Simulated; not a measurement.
Reactions of `[SiH3][SnH2][SH]`.

Calculated with an electronic-structure code (gas phase, PBE0-D4/def2-TZVP geometries, no zero-point term in ΔE). CBS: MP2 limit from def2 TZ/QZ plus the TZ coupled-cluster correction, frozen cores. This one scheme is used for every species. Elements past krypton have def2 core potentials. For Sn outer-core shells are correlated without core-valence functions, which leaves a few kJ/mol of doubt a bond. One conformer a species, not always the lowest.

**Question.** Order these by ΔE at CCSD(T)/CBS, lowest first. (Best estimate.)
A. `[SiH3][SnH2][SH]` + PH₃ → `[PH2][SnH2][SH]` + SiH₄
B. `[SiH3][SnH2][SH]` + `N[SiH](N)Cl` → `N[SiH](Cl)N[SiH3]` + `[SH][SnH3]`
C. `[SiH3][SnH2][SH]` + `C[Si](N)(N)S` → `C[Si](N)(N)[SiH3]` + `[SH][SnH2][SH]`
D. `[SiH3][SnH2][SH]` + `[OH][Al]([OH])[F]` → `[OH][Al]([F])[O][SiH3]` + `[SH][SnH3]`
E. `[SiH3][SnH2][SH]` + `ClBCCl` → `[SiH3][SnH2][CH2]Cl` + `SBCl`
F. `[SiH3][SnH2][SH]` + `OCSP` → `[PH2][SnH2][SH]` + `OCS[SiH3]`

**Answer.** D (-17.8 kcal/mol), F (-13.0 kcal/mol), B (-4.9 kcal/mol), A (-2.8 kcal/mol), E (+0.8 kcal/mol), C (+11.5 kcal/mol).

Largest T1 diagnostic: 0.013, for `SBCl`.

Wall times of runs on species here: PBE0-D4/def2-TZVP vibrational analysis (14 runs), 8.5 s to 5.4 min each. They ran on 2 to 4 threads of various AMD EPYC, Arm Neoverse and Intel Xeon processors (where recorded). Some shared hosts; development build.
